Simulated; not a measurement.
The iridium ion Ir74+, configuration [He] 2s1.

Calculated with a radial shooting solver on a logarithmic mesh with Libxc functionals: Dirac Kohn-Sham, exchange-only PBE, spin-unpolarised, spherical densities, finite nucleus; Fermi nuclear charge, rms radius 5.4032 fm.

Energy parts (hartree):
total: -7224.7588
kinetic: 8750.1426
electron-nucleus: -16065.6664
Hartree: 153.7127
exchange: -62.9478

Orbitals (lengths in bohr, moments of r in powers of bohr; <r^-3> diverges for s and p1/2; r(max) is where P^2 peaks):
| orbital | occ. | eigenvalue (hartree) | <r^-3> | r(max) | <r^2> | <r^4> |
|---|---|---|---|---|---|---|
| 1s1/2 | 2 | -3150.130 | - | 0.01080 | 0.0004155 | 4.696e-07 |
| 2s1/2 | 1 | -787.6760 | - | 0.06068 | 0.005779 | 0.00005726 |

The highest occupied level is 2s1/2 at -21434 eV. Summed over all electrons, <r^2> = 0.006610 bohr^2, which gives a Langevin (diamagnetic) susceptibility term of -0.00524 x 10^-6 cm^3/mol. The density falls to 0.001 e/bohr^3 at r = 0.26 bohr. The electron density at the nucleus is 1.645e+06 e/bohr^3. For comparison, the ionisation energy in NIST's Atomic Spectra Database is 21556.6 eV (theoretical). In exact Kohn-Sham theory the highest level is minus the ionisation energy, but local and semilocal functionals leave it too shallow, through self-interaction and a potential that decays too fast; potentials with the right tail come closer.

Beside tabulated values, note that spin-unpolarised runs miss the spin-polarisation part of the exchange energy of open shells.

Timing: the run behind this needed 0.03 s of wall time on one thread (processor not recorded).
